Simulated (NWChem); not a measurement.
# BAsH₆; SMILES of its parts B.[AsH3]

```xyz
8

B      0.0000     0.0000    -1.6954
H      0.8854     0.7938    -1.9632
H      0.2448    -1.1637    -1.9632
H     -1.1302     0.3699    -1.9632
As     0.0000     0.0000     0.3554
H      1.2564    -0.4157     1.0829
H     -0.9882    -0.8803     1.0829
H     -0.2682     1.2960     1.0829
```
Atoms are numbered in this order, from 1.

Results from NWChem. Pople sets run with spherical d functions. Coordinates come from a PBE0/def2-SVP optimisation. Vzz is the largest principal value of the second derivative of the potential at the nucleus (NWChem prints the opposite sign); η is the asymmetry. Non-relativistic.

| level | Vzz B1 (a.u.) | η B1 | Vzz As5 (a.u.) | η As5 | relative time |
|---|---|---|---|---|---|
| PBE/def2-TZVP | 0.266 | 0.00 | -1.688 | 0.00 | 2 |
| PBE/6-31G* | 0.252 | 0.00 | -1.479 | 0.00 | 1 |
| CAM-B3LYP/cc-pVTZ | 0.293 | 0.00 | -2.065 | 0.00 | 40 |
| CAM-B3LYP/def2-SVP | 0.249 | 0.00 | -2.031 | 0.00 | 2 |

The last column is a rough cost ratio, cheapest run = 1.
